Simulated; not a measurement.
Consider the ligand exchange at the Sn–O bond: `SC[O][SnH3]` + `C=N` → `C=[N][SnH3]` + `OCS`.

Isolated molecules relaxed with PBE0-D4/def2-TZVP; ΔE leaves out vibrations. CBS: MP2 limit from def2 TZ/QZ plus the TZ coupled-cluster correction, frozen cores. This one scheme is used for every species. Functionals use def2-TZVPP. def2 core potentials past Kr. For Sn outer-core shells are correlated without core-valence functions, which leaves a few kJ/mol of doubt a bond. Each species was taken in one conformer, which may not be the lowest.

```csv
level,ΔE (eV)
PBE-D4,0.48
PBE0-D4,0.46
SCS-MP2/def2-TZVPP,0.46
HF/def2-QZVPP,0.43
MP2/def2-QZVPP,0.47
SCS-MP2/def2-QZVPP,0.47
HF/CBS(def2),0.43
MP2/CBS(def2),0.48
```

**Question.** What does CCSD(T)/CBS give? (Best estimate.)

**Answer.** The program gave: +0.49 eV. The listed levels differ from it by -0.01, -0.03, -0.03, -0.06, -0.02, -0.02, -0.06, -0.01 eV.

Largest T1 diagnostic among the species: 0.014.

The D4 term adds +0.06 eV with B3LYP and +0.03 eV with PBE0; it sums over pairs of atoms, weighted by their polarisabilities, and B3LYP, whose exchange is more repulsive, gets the larger term.

B3LYP here is the variant with VWN-RPA as its local correlation; programs differ in this.

CCSD(T)/CBS has its own doubt, a few kJ/mol and more with outer-core shells, so smaller differences from it don't rank the levels.

Wall times of runs on species here (5 to 10 atoms): PBE-D4/def2-TZVPP single point (4 runs), 1.1 to 2.6 s each; CCSD(T)/def2-TZVPP single point (4 runs), 2.5 s to 2.9 min each. They ran on 2 to 4 threads of Arm Neoverse V1 or Intel Xeon Platinum 8488C (where recorded). Some hosts were shared with other jobs. The program was a development build.
